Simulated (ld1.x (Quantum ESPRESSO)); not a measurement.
Pseudopotential generation for iron: PAW, PBE, scalar-relativistic.

- Element: iron
- Generator: ld1.x (Quantum ESPRESSO) 7.5
- Type: PAW
- Functional: PBE
- Relativity: scalar-relativistic
- Frozen core: [Ne] 3s2
- Valence charge: 14
- Reference configuration: 3p6 3d6 4s2 4p0
- Partial waves: 4s (bound): rcut 2.20, rcutus 2.80 bohr; 4s channel at 0.05 Ry: rcut 2.20, rcutus 2.80 bohr; 3p (bound): rcut 1.20, rcutus 1.35 bohr; 4p (bound, empty): rcut 1.20, rcutus 1.35 bohr; 3d (bound): rcut 1.25, rcutus 1.45 bohr; 3d channel at 0.35 Ry: rcut 1.25, rcutus 1.45 bohr
- Local potential: all-electron potential smoothed inside 2.55 bohr (lloc = -1)
- Core correction: a·sin(br)/r model core, default radius (ld1.x builds one for every PAW set, though the input has nlcc=.false.)
- Augmentation charge: PSQ, inside the norm-conserving radii

All-electron outer shells of the reference configuration (PBE, scalar-relativistic, ld1.x):

```
shell  level (eV)  outermost node (bohr)  outermost maximum (bohr)
   2p     -698.45                      –                      0.18
   3s      -94.02                   0.33                      0.70
   3p      -60.04                   0.30                      0.72
   3d       -7.50                      –                      0.71
   4s       -5.29                   1.00                      2.41
   4p       -1.33                   1.10                      3.33
```

Task: Estimate the cutoffs (Ry, on a coarse ladder) from which the occupation-weighted sum of valence levels, in a spherical-Bessel basis at the reference potential, stays within 10 and 1 mRy of its value at 400 Ry.

Result: 70 Ry and 100 Ry.

Task: What does a ghost test show?

Result: No extra level below or beside the all-electron valence levels (s, p, d, f tested).

Task: Is the overlap operator S = 1 + Σ q|β⟩⟨β| positive definite (Bessel basis up to 400 Ry)?

Result: Yes: its lowest eigenvalue is 0.22 (p channel).

Its largest configuration-test error is -1.0 meV (3p6 3d6 4s1 4p0). Test run stopped at test 3 of 7 (negative rho), 1 before it not solved. Not counted: 3p6 3d6 4s0 4p0 (pseudo-atom not self-consistent, printed error -1408 eV).

The run behind this needed 3 s of wall time on one thread (processor not recorded).
